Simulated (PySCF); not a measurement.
## Calculated NMR data

Averaged over atoms made equivalent by symmetry, fast rotation or ring inversion, no relativistic terms, a single conformation, no solvent model. GFN2-xTB geometry; NMR shieldings at PBE0/pcSseg-1/GIAO; PySCF 2.14.

Shifts are taken against calculated references (same method and geometry level): TMS for 1H (31.72 ppm) and 13C (186.93 ppm). Splittings of carbon signals by F and P are missing where no couplings were computed. Where no couplings were computed, multiplicities follow the n + 1 count of equivalent neighbours, and m marks all less simple cases (inequivalent or close neighbours, rings, F or P nearby). Shifts are as computed. Against solution values, carbons near 30 ppm lie about +3 ppm off and those near 130 ppm about +5 ppm; carbons on Cl a further +6 ppm. Of 1211 compounds with measured shifts, 218 miss one by over three times the rms of a fit or turn the order of signals round; such compounds aren't used in these exercises. Carbons bonded to Cl come out too deshielded.

Compound 1 (C8H10F2Si). 1H NMR (600 MHz, computed): δ 7.27 (m, 1H), 6.68 (m, 1H), 6.62 (m, 1H), 6.43 (m, 1H), 6.25 (br s, 1H), 5.98 (br s, 1H), 5.02 (m, 1H), 1.90 (s, 3H). 13C{1H} NMR (computed): δ 162.4 (C), 153.5 (CH), 149.8 (C), 140.3 (CH), 138.6 (CH2), 136.1 (CH), 119.1 (CH), 24.9 (CH3). Structure: SMILES C1=CC(C(F)F)=C[Si@@H]1C(=C)C.

Compound 2 (C6H11N3Si). 1H NMR (600 MHz, computed): δ 7.60 (s, 1H), 6.94 (m, 1H), 6.89 (m, 1H), 5.71 (m, 1H), 5.56 (sept, 1H), 0.58 (d, 6H). 13C{1H} NMR (computed): δ 154.3, 140.5, 132.6, 124.3, -1.3. Structure: SMILES C=Cc1cnn([SiH](C)C)n1.

Compound 3 (C5H5Cl). 1H NMR (600 MHz, computed): δ 7.51 (s, 1H), 5.06 (s, 1H), 2.57 (s, 3H). 13C{1H} NMR (computed): δ 148.3 (C), 128.7 (CH), 122.8 (C), 84.5 (CH), 13.3 (CH3). Structure: `InChI=1S/C5H5Cl/c1-4-2-5(4)3-6/h2-3H,1H3/b5-3-`.

Run times: 3 timed runs behind this (PBE0/pcSseg-1 NMR shielding; inputs of 11 to 21 atoms) needed 64 s to 2.1 min of wall time each, on one thread of Arm Neoverse V1 or Intel Xeon at 2.5 GHz (where recorded). Some hosts were shared, so the times are rough.
